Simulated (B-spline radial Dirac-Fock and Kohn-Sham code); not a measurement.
Ionisation of each subshell: Bk⁸⁴⁺

System: berkelium as Bk⁸⁴⁺, configuration [Ne] 3s2 3p1; nuclear rms radius 5.8153 fm (A = 247).

These are calculated numbers from a radial atomic solver; the model is ΔSCF Dirac-Fock with Breit, self-energy and vacuum polarisation, finite nucleus, configuration average. Correlation and solid-state effects are left out. Energies are counted from the vacuum level.

All terms are in eV, carry their sign (relaxation lowers the binding energy) and add up to the binding energy; ⟨r⟩ is the mean radius of the orbital in the initial state.

```
subshell  −ε (Koopmans)  relaxation    Gaunt  retardation  self-energy  vacuum polarisation  binding energy  ⟨r⟩ (bohr)
      1s       141178.0      -34.66  -615.10        54.28      -426.48               115.32        140271.4       0.013
      2s        33632.5       -5.47   -74.85         5.38       -74.54                19.53         33502.5       0.051
   2p1/2        32841.8       -8.70  -126.05         9.47        -9.41                 2.90         32710.0       0.041
   2p3/2        27710.7       -5.32   -74.12        18.26        -7.79                -0.46         27641.2       0.052
      3s        13577.1       -0.46   -20.06         2.23       -20.29                 5.31         13543.9       0.127
      3p        12396.1       -0.44   -23.53         5.01        -3.03                 0.23         12374.3       0.133
```

For the deepest level, K (1s), the Breit terms make up -0.400 % of the binding energy, QED -0.222 % and orbital relaxation -0.025 %.

Going to the tabulated ground configuration of the next ion removes an electron from M2,3 (3p), computed at 12374.3 eV. NIST lists 13300 ± 200 eV as the ionisation energy of this species (theoretical), +925.69 eV from the computed value. Where a p, d or f shell is open in either ion the computed value averages over both j values and all terms, while the table refers to the lowest levels; that difference holds spin-orbit splitting (largest in heavy or highly charged ions), term energies where several electrons share open shells, and correlation, and it can reach 10 % or more.
